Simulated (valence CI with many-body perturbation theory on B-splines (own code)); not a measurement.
# Bk⁵⁷⁺: E2, M1 decay

Level of theory: relativistic CI+MBPT: four valence electrons over a frozen Dirac-Fock core [Kr], radial functions for each j: 9 s, 9 p, 10 d, 8 f, 5 g, 3 h, 1 i, with the one-electron correlation potential Σ1 (screened to all orders), the two-electron term Σ2, the three-electron term Σ3, Breit, model QED; selected single and double excitations, second order for the rest (own B-spline code, finite nucleus).

The last digits are not significant, and no measured levels were compared; by estimate large intervals hold to a few tenths of a per cent, small ones and those within an open d or f shell to about a per cent. The list stops below the first excitations out of the core. Only levels of the ground parity were solved; by the run's estimate the other parity begins above the list, which can be wrong where configurations are misplaced.

Lines 1 to 40 of 40 in falling wavelength, among levels below 1614000 cm⁻¹, chosen from the decays that carry over 1 % of a level's rate. Wavelengths and rates use the calculated energies. Electric multipoles are in the length gauge, E1 and E2 with the static RPA response of the core. S is in atomic units (e²a₀⁴ for E2 and M2, e²a₀⁶ for E3), for M1 in squared Bohr magnetons. Weak lines are less certain than strong ones. Lines between different terms over intervals too small for the method are left out, as are lines whose strength nearly cancels. The highest levels of a list are the least certain.

Levels are named by their leading jj configuration (3d3/2^4 stands for four electrons in 3d with j = 3/2), which in mixed levels can hold well under half, so a name can repeat and another be missing. Letters in brackets count levels of one name in rising energy.

```
λ vac (nm)                      Upper                      Lower  Type   A (s⁻¹)  S (a.u.)
     754.2        (4d3/2^3 4d5/2) J=3        (4d3/2^3 4d5/2) J=2    M1  2.08e+01  2.32e+00
     600.7      (4d3/2^2 4d5/2^2) J=6      (4d3/2^2 4d5/2^2) J=5    M1  2.97e+01  3.10e+00
     338.6        (4d3/2^3 4d5/2) J=3        (4d3/2^3 4d5/2) J=4    M1  1.72e+02  1.74e+00
     133.7        (4d3/2^3 4d5/2) J=2        (4d3/2^3 4d5/2) J=1    M1  4.31e+03  1.91e+00
     119.2  (4d3/2^2 4d5/2^2) J=2 [d]  (4d3/2^2 4d5/2^2) J=2 [c]    M1  4.32e+03  1.36e+00
     70.69  (4d3/2^2 4d5/2^2) J=2 [d]  (4d3/2^2 4d5/2^2) J=2 [b]    M1  2.28e+03  1.49e-01
     47.87  (4d3/2^2 4d5/2^2) J=2 [d]  (4d3/2^2 4d5/2^2) J=3 [a]    M1  5.05e+03  1.03e-01
     40.42  (4d3/2^2 4d5/2^2) J=0 [b]      (4d3/2^2 4d5/2^2) J=1    M1  6.08e+04  1.49e-01
     19.08  (4d3/2^2 4d5/2^2) J=2 [a]        (4d3/2^3 4d5/2) J=3    M1  1.37e+05  1.77e-01
     18.61  (4d3/2^2 4d5/2^2) J=2 [a]        (4d3/2^3 4d5/2) J=2    M1  1.14e+06  1.37e+00
     18.40  (4d3/2^2 4d5/2^2) J=4 [a]        (4d3/2^3 4d5/2) J=3    M1  4.53e+05  9.43e-01
     18.19  (4d3/2^2 4d5/2^2) J=3 [a]        (4d3/2^3 4d5/2) J=3    M1  2.54e+06  3.96e+00
     17.76  (4d3/2^2 4d5/2^2) J=3 [a]        (4d3/2^3 4d5/2) J=2    M1  1.78e+06  2.58e+00
     17.46  (4d3/2^2 4d5/2^2) J=4 [a]        (4d3/2^3 4d5/2) J=4    M1  3.93e+06  6.97e+00
     17.43        (4d3/2^3 4d5/2) J=1              (4d3/2^4) J=0    M1  4.36e+06  2.57e+00
     16.71      (4d3/2^2 4d5/2^2) J=5        (4d3/2^3 4d5/2) J=4    M1  2.09e+06  3.97e+00
     16.59  (4d3/2^2 4d5/2^2) J=3 [b]        (4d3/2^3 4d5/2) J=3    M1  6.25e+05  7.40e-01
     16.51      (4d3/2^2 4d5/2^2) J=1        (4d3/2^3 4d5/2) J=2    M1  3.84e+06  1.92e+00
     16.37  (4d3/2^2 4d5/2^2) J=4 [b]        (4d3/2^3 4d5/2) J=3    M1  8.14e+05  1.19e+00
     16.34  (4d3/2^2 4d5/2^2) J=2 [a]        (4d3/2^3 4d5/2) J=1    M1  5.86e+06  4.74e+00
     16.27  (4d3/2^2 4d5/2^2) J=0 [a]        (4d3/2^3 4d5/2) J=1    M1  9.33e+06  1.49e+00
     16.26      (4d3/2^2 4d5/2^2) J=6        (4d3/2^3 4d5/2) J=4    E2  1.49e+03  1.97e-03
     16.23  (4d3/2^2 4d5/2^2) J=3 [b]        (4d3/2^3 4d5/2) J=2    M1  6.73e+04  7.47e-02
     16.20  (4d3/2^2 4d5/2^2) J=2 [b]        (4d3/2^3 4d5/2) J=3    M1  2.81e+04  2.22e-02
     15.86  (4d3/2^2 4d5/2^2) J=2 [b]        (4d3/2^3 4d5/2) J=2    M1  1.12e+06  8.32e-01
     15.81  (4d3/2^2 4d5/2^2) J=3 [b]        (4d3/2^3 4d5/2) J=4    M1  1.97e+06  2.02e+00
     15.62  (4d3/2^2 4d5/2^2) J=4 [b]        (4d3/2^3 4d5/2) J=4    M1  1.22e+04  1.55e-02
     15.42        (4d3/2^3 4d5/2) J=2              (4d3/2^4) J=0    E2  6.46e+03  2.51e-03
     14.82  (4d3/2^2 4d5/2^2) J=2 [c]        (4d3/2^3 4d5/2) J=3    M1  3.18e+06  1.92e+00
     14.53  (4d3/2^2 4d5/2^2) J=2 [c]        (4d3/2^3 4d5/2) J=2    M1  1.07e+06  6.08e-01
     14.33  (4d3/2^2 4d5/2^2) J=4 [c]        (4d3/2^3 4d5/2) J=3    M1  1.14e+06  1.12e+00
     14.18  (4d3/2^2 4d5/2^2) J=2 [b]        (4d3/2^3 4d5/2) J=1    M1  1.25e+05  6.62e-02
     13.18  (4d3/2^2 4d5/2^2) J=2 [d]        (4d3/2^3 4d5/2) J=3    M1  5.39e+04  2.29e-02
     13.18  (4d3/2^2 4d5/2^2) J=2 [d]        (4d3/2^3 4d5/2) J=3    E2  1.00e+04  1.78e-03
     12.95  (4d3/2^2 4d5/2^2) J=2 [d]        (4d3/2^3 4d5/2) J=2    M1  1.20e+05  4.82e-02
     12.95  (4d3/2^2 4d5/2^2) J=2 [d]        (4d3/2^3 4d5/2) J=2    E2  3.48e+03  5.66e-04
     11.81  (4d3/2^2 4d5/2^2) J=2 [d]        (4d3/2^3 4d5/2) J=1    M1  6.47e+03  1.97e-03
     11.72  (4d3/2^2 4d5/2^2) J=0 [b]        (4d3/2^3 4d5/2) J=2    E2  2.65e+04  5.24e-04
     10.78  (4d3/2^2 4d5/2^2) J=0 [b]        (4d3/2^3 4d5/2) J=1    M1  8.26e+05  3.84e-02
     7.039  (4d3/2^2 4d5/2^2) J=2 [d]              (4d3/2^4) J=0    E2  3.34e+03  2.57e-05
```

Run time: the run behind this needed 1.7 min of wall time on one thread of Arm Neoverse V2. The host was shared, so the time is rough.
